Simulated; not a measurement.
All-electron atom: U II in [Rn] 5f3 7s2 (the NIST ground configuration). Calculated with a radial shooting solver on a logarithmic mesh with Libxc functionals: Dirac Kohn-Sham, PBE, spin-unpolarised, spherical densities, point nucleus; open shells fill j = l - 1/2 first.

Normalised radial functions P(r) = r R(r) (large component), r in bohr:

```
   r/bohr * 6p3/2, o 5f5/2, + 7s1/2 (the largest magnitude, 0.88, reaches the edge; | marks zero, & curves that meet)
 0.001416                             &+
 0.001934                             &+
 0.002663                             &+
 0.003667                             &+
  0.00501                             o&
   0.0069                             o&
 0.009426                             o+*
  0.01298                             &  *
  0.01773                             &   *
  0.02442                            +o    *
  0.03363                           + o    *
  0.04595                           + |o *
  0.06327                             & o
  0.08644                        *    | +o
    0.119                      *      |  +   o
   0.1639                           * +          o
    0.224                         +   |      *     o
   0.3084                          +  |        * o
   0.4214                           * |o  +
   0.5803               * o           |     +
   0.7991     o               *     + |
    1.092  o                 +        |           *
    1.503      o                +     |                         *
    2.054             o               |      +               *
    2.828                     o       |           *     +
    3.864                         o   |   *             +
    5.321                            o|*        +
    7.328                             &  +
    10.01                             &+
```

6p3/2: eigenvalue -28.181 eV, 4 radial nodes at r = 0.0623, 0.175, 0.402, 0.915 bohr, <r> = 1.88 bohr, 90 % of the charge inside 2.71 bohr. 5f5/2: eigenvalue -10.818 eV, 1 radial node at r = 0.436 bohr, <r> = 1.45 bohr, 90 % of the charge inside 2.36 bohr. 7s1/2: eigenvalue -9.892 eV, 6 radial nodes at r = 0.0154, 0.0633, 0.163, 0.356, 0.759, 1.74 bohr, <r> = 3.70 bohr, 90 % of the charge inside 5.30 bohr.

Time and hardware: the run behind this took 0.25 s on one thread (processor not recorded).
